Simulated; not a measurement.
# Reading a saddle point

A first-order saddle point of CH5FZn, closed shell, PBE0-D4/def2-TZVP, with one imaginary mode of 906i cm⁻¹:

Zn1  (0.011, -0.050, -0.491)
F2  (-1.412, 0.011, -1.943)
C3  (0.211, 0.110, 1.425)
H4  (-0.263, -0.187, -2.283)
H5  (0.706, -0.309, -2.110)
H6  (-0.760, 0.298, 1.885)
H7  (0.882, 0.935, 1.672)
H8  (0.626, -0.808, 1.844)
(Å)

Program: an electronic-structure code. Basis: def2-TZVPP and def2-QZVPP. Cores are frozen in the correlated methods. The 3s and 3p shells of Cu and Zn are frozen; filled d shells are correlated. Extrapolation: Hartree–Fock as exp(−7.88 √X), correlation as X^−2.97.

Task: Which contacts change along the imaginary mode, and what lies on either side? (A judgement: the text doesn't fix the answer.)

Result: By the calculation: The step is CH₃FZn ([CH3][Zn][F]) + H₂ → CH₄Zn ([CH3][ZnH]) + HF, with the molecules in contact on both sides. Shortening one way: Zn1–H5, F2–H4; lengthening the same way: Zn1–F2, H4–H5.
```tsv
pair	one side (Å)	saddle (Å)	other side (Å)
Zn1–H5	3.09	1.78	1.56
F2–H4	2.61	1.21	0.94
Zn1–F2	1.76	2.03	3.15
H4–H5	0.75	0.99	1.60
```

Task: Which side is lower, and how far does the saddle lie above each? (Judge from chemistry; the value comes from the calculation.)

Result: Computed: The side with Zn1–F2, H4–H5 short is lower by 59.2 kJ/mol; the saddle lies 112.6 kJ/mol above it and 53.5 kJ/mol above the other (CCSD(T) at an estimated basis limit (MP2 extrapolated from triple and quadruple zeta, plus CCSD(T) − MP2 in triple zeta); electronic energies).

T1 diagnostic: at most 0.016.

Labels in which every atom is bracketed show which atoms are joined, not bond orders.

For scale, one of the runs: CCSD(T)/def2-TZVPP, 196 basis functions, launched by `dft run in.yaml --threads 4 --pin off --events-out ev --progress --plain --max-ram 9574MiB`. The run took 64 s on 4 CPU threads of an Intel Xeon (shared host), with 2.3 GiB of host memory at its peak.
